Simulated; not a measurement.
Reactions of C₄H₅FO (`C#COC(C)F`).

Gas-phase electronic energies from the program, PBE0-D4/def2-TZVP geometries. CCSD(T)/CBS is the MP2 limit (def2-TZVPP, def2-QZVPP) plus CCSD(T) − MP2 in def2-TZVPP, frozen cores. This one scheme is used for every species. Functionals use def2-TZVPP. B3LYP here is the variant with VWN-RPA as its local correlation; programs differ in this. def2 core potentials past Kr. For Sn, Te outer-core shells are correlated without core-valence functions, which leaves a few kJ/mol of doubt a bond. One conformer a species, not always the lowest.

```
                                                              reaction  CCSD(T)/CBS(def2) (kJ/mol)
                 `C#COC(C)F` + `C[SiH2]BS` → `C#CSB[SiH2]C` + `CC(O)F`                         -33
                            `C#COC(C)F` + H₂Te → `CC(F)[TeH]` + `C#CO`                           ?
                       `C#COC(C)F` + `N=C(N)S` → `CSC(=N)N` + `C#COCF`                          35
              `C#COC(C)F` + `[F][SnH3]` → `C[CH](F)[SnH2][F]` + `C#CO`                         -13
`C#COC(C)F` + `[SH][SnH]([Cl])[Cl]` → `C[S][SnH]([Cl])[Cl]` + `C#COCF`                          35
                         `C#COC(C)F` + `C#CNC` → `C#CCNC#C` + `CC(O)F`                           ?
```

Q: Fill in the missing values. (An estimate is asked.)

A: The calculation gave: `C#COC(C)F` + H₂Te → `CC(F)[TeH]` + `C#CO`: -0.9 kJ/mol; `C#COC(C)F` + `C#CNC` → `C#CCNC#C` + `CC(O)F`: -84.7 kJ/mol.

Largest T1 diagnostic: 0.014, for `C[SiH2]BS`.

Wall times of runs on species here (3 to 13 atoms): PBE0-D4/def2-TZVPP single point (16 runs), 0.25 to 12 s each on 2 to 4 threads; CCSD(T)/def2-TZVPP single point (16 runs), 0.75 s to 9.4 min each on 2 to 4 threads, plus one NVIDIA H100 GPU for 2 of the runs. They ran on various AMD EPYC, Arm Neoverse and Intel Xeon processors (where recorded). Some hosts and some GPUs were shared, so the times are rough. The program was a development build.
